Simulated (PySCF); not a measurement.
## What settings do to a single point of ThO2(H2O)4

The sound run of ThO2(H2O)4 (singlet; a saddle point, relaxed within its symmetry) uses PySCF 2.14.0, RKS B3LYP, Th Stuttgart RSC 1997 with ECP60, O def2-SVP, H def2-SVP; non-relativistic Hamiltonian with scalar-relativistic core potentials where named; density fitting; no spin-orbit coupling, grid (50, 194), threshold 1e-8 Eh and 55 cycles, at the relaxed geometry:

```xyz
15

Th    0.0000    0.0000    0.0000
O     0.0000    0.0000    1.9808
O     0.0000    0.0000   -1.9808
O     2.6638    0.0347    0.0000
H     3.1587   -0.2446    0.7828
H     3.1587   -0.2446   -0.7828
O    -0.0347    2.6638    0.0000
H     0.2446    3.1587    0.7828
H     0.2446    3.1587   -0.7828
O    -2.6638   -0.0347    0.0000
H    -3.1587    0.2446    0.7828
H    -3.1587    0.2446   -0.7828
O     0.0347   -2.6638    0.0000
H    -0.2446   -3.1587    0.7828
H    -0.2446   -3.1587   -0.7828
```

There Th1 has a Mulliken charge of 0.14 e and the dipole about the centre of mass is 0.00 D. Each run below changes one thing and starts from free metal ions and neutral atoms unless it says otherwise; with 55 cycles, smearing, a level shift and second-order steps follow where DIIS fails, and their cycles count. Energy shifts count from the sound run. On f atoms grids over 110 angular points are at least (60, 302).

| change | outcome | cycles | energy shift (eV) | largest force component (eV/Å) | charge on Th1 (e) | dipole about the centre of mass (D) |
| --- | --- | --- | --- | --- | --- | --- |
| grid (15, 26) | converged | 11 | 3.96 | 4.45 | -0.12 | 0.00 |
| all coordinates × 1.12 | converged | 11 | 4.19 | 4.97 | 0.24 | 0.00 |
| threshold 0.0001 | converged | 8 | 0.0001 | 0.01 | 0.15 | 0.00 |
| cycle limit 5 | not converged | 5 | – | – | – | – |

Question: How does the run with this change end: start from a density of up to 30 smeared cycles (not counted)?

Answer: outcome converged, cycles 8, energy shift (eV) 0.0000, largest force component (eV/Å) 0.01, charge on Th1 (e) 0.14, dipole about the centre of mass (D) 0.00.

Unsound on purpose, so not properties of the compound: grid (15, 26).

Forces carry noise of the integration grid, about 0.01 to 0.03 eV/Å.

Run times: 7 timed runs behind this (inputs of 15 atoms; 1 unconverged or failed) lasted 4.9 s to 2.3 min of wall time each (median 14 s), on 4 threads of Arm Neoverse V2. The hosts were shared with other jobs, which can slow a run.
